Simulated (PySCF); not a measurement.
Ga(F)3(NH3) (F₃GaH₃N), SMILES N.[F][Ga]([F])[F] (of its parts, which are bonded in the computed structure), neutral, multiplicity 1.

Coordinates come from a r2SCAN-D4/def2-SVP optimisation. The structure was generated by enumeration; whether it is a known compound was not checked.

Level of theory: r2SCAN-D4/def2-SVP in PySCF.

Frequencies are harmonic and unscaled.

Modes within 1.5 cm⁻¹ of each other (mostly degenerate sets) share a row, with their intensities summed.

```json
[
 {"mode": "1–2", "ν (cm⁻¹)": "109", "IR (km/mol)": "10.7", "Raman (Å⁴/amu)": "0.7", "depolarisation": "0.75", "moving atoms (share of kinetic energy)": "F 45 %, N 28 %, H 20 %"},
 {"mode": "3", "ν (cm⁻¹)": "135", "IR (km/mol)": "0.0", "Raman (Å⁴/amu)": "0.0", "depolarisation": "–", "moving atoms (share of kinetic energy)": "H 98 %"},
 {"mode": "4–5", "ν (cm⁻¹)": "182", "IR (km/mol)": "35.5", "Raman (Å⁴/amu)": "1.3", "depolarisation": "0.75", "moving atoms (share of kinetic energy)": "F 83 %, Ga 15 %"},
 {"mode": "6", "ν (cm⁻¹)": "217", "IR (km/mol)": "82.7", "Raman (Å⁴/amu)": "0.3", "depolarisation": "0.74", "moving atoms (share of kinetic energy)": "F 63 %, Ga 31 %"},
 {"mode": "7", "ν (cm⁻¹)": "416", "IR (km/mol)": "11.9", "Raman (Å⁴/amu)": "1.7", "depolarisation": "0.12", "moving atoms (share of kinetic energy)": "N 64 %, Ga 19 %, H 17 %"},
 {"mode": "8–9", "ν (cm⁻¹)": "637", "IR (km/mol)": "44.7", "Raman (Å⁴/amu)": "2.1", "depolarisation": "0.75", "moving atoms (share of kinetic energy)": "H 75 %, N 17 %, F 8 %"},
 {"mode": "10", "ν (cm⁻¹)": "650", "IR (km/mol)": "13.6", "Raman (Å⁴/amu)": "7.0", "depolarisation": "0.01", "moving atoms (share of kinetic energy)": "F 98 %"},
 {"mode": "11–12", "ν (cm⁻¹)": "731", "IR (km/mol)": "217.9", "Raman (Å⁴/amu)": "1.4", "depolarisation": "0.75", "moving atoms (share of kinetic energy)": "F 66 %, Ga 29 %"},
 {"mode": "13", "ν (cm⁻¹)": "1193", "IR (km/mol)": "186.6", "Raman (Å⁴/amu)": "0.1", "depolarisation": "0.66", "moving atoms (share of kinetic energy)": "H 82 %, N 18 %"},
 {"mode": "14–15", "ν (cm⁻¹)": "1618", "IR (km/mol)": "57.4", "Raman (Å⁴/amu)": "12.6", "depolarisation": "0.75", "moving atoms (share of kinetic energy)": "H 95 %"},
 {"mode": "16", "ν (cm⁻¹)": "3457", "IR (km/mol)": "24.7", "Raman (Å⁴/amu)": "83.6", "depolarisation": "0.00", "moving atoms (share of kinetic energy)": "H 98 %"},
 {"mode": "17–18", "ν (cm⁻¹)": "3594", "IR (km/mol)": "155.8", "Raman (Å⁴/amu)": "72.6", "depolarisation": "0.75", "moving atoms (share of kinetic energy)": "H 92 %, N 8 %"}
]
```
